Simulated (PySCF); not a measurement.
Isomers of C3H4F3NO, one GFN2-xTB conformer each. Single-point energies are computed at PBE0/pcSseg-1 (PySCF, gas phase, no added dispersion term), electronic only.

```tsv
SMILES	GFN2-xTB relative energy (kcal/mol)
C=NCOC(F)(F)F	10.1
CNC(=O)C(F)(F)F	0.0
```

Conformers: `[CH2:1]=[N:2][CH2:3][O:4][C:5]([F:6])([F:7])[F:8]` with C1–N2–C3–O4 -4°, N2–C3–O4–C5 -92°; `[CH3:1][NH:2][C:3](=[O:4])[C:5]([F:6])([F:7])[F:8]` with C1–N2–C3–O4 0°.

**Question.** What does PBE0/pcSseg-1 give for the same structures?

**Answer.** 
```tsv
SMILES	PBE0/pcSseg-1 E (Eh)	PBE0/pcSseg-1 (kcal/mol)	GFN2-xTB (kcal/mol)	point group
CNC(=O)C(F)(F)F	-545.64686	0.0	0.0	Cs
C=NCOC(F)(F)F	-545.60790	24.4	10.1	C1
```

Both levels put the same isomer lowest. As drawn, the lower has a C=O bond, an N–H bond and a C(=O)–N unit, which the higher lacks; the higher has a C=N bond, which the lower lacks.

**Question.** Which frontier levels, dipoles and rotational constants go with these structures?

**Answer.** 
```json
{"SMILES": "CNC(=O)C(F)(F)F", "HOMO (eV, PBE0/pcSseg-1)": "-8.17", "LUMO (eV)": "-0.25", "dipole (D)": "4.13", "A, B, C (MHz)": "3528, 1484, 1287"}
{"SMILES": "C=NCOC(F)(F)F", "HOMO (eV, PBE0/pcSseg-1)": "-8.07", "LUMO (eV)": "-0.73", "dipole (D)": "1.69", "A, B, C (MHz)": "3973, 1469, 1347"}
```

Of two timed runs behind this (PBE0/pcSseg-1 NMR shielding; inputs of 12 atoms), the shorter needed 17 s of wall time and the longer 34 s, on one thread (processor not recorded).
